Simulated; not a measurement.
Results of a calculation; reference values are marked as such.
Sg4+, configuration [Rn] 5f14 6d2. Level of theory: scalar-relativistic Kohn-Sham, PBE, spin-polarised, spherical densities, finite nucleus; open shells are filled with parallel spins first (spin-orbit coupling, left out, can overturn this in heavy ions); Fermi nuclear charge, rms radius 5.97 fm (estimated from 0.836 A^(1/3) + 0.57 fm) (a radial shooting solver on a logarithmic mesh with Libxc functionals).

X-ray form factor f0, the Fourier transform of the density (f0(0) = 102):

sin(theta)/lambda (1/angstrom)  f0 (electrons)
0.05                                   101.167
0.1                                     98.798
0.15                                    95.229
0.2                                     90.887
0.25                                    86.177
0.3                                     81.411
0.4                                     72.469
0.5                                     64.810
0.6                                     58.452
0.8                                     48.749
1                                       41.771
1.25                                    35.369
1.5                                     30.388
2                                       22.539

Run time: the run behind this needed 0.44 s of wall time on one thread (processor not recorded).
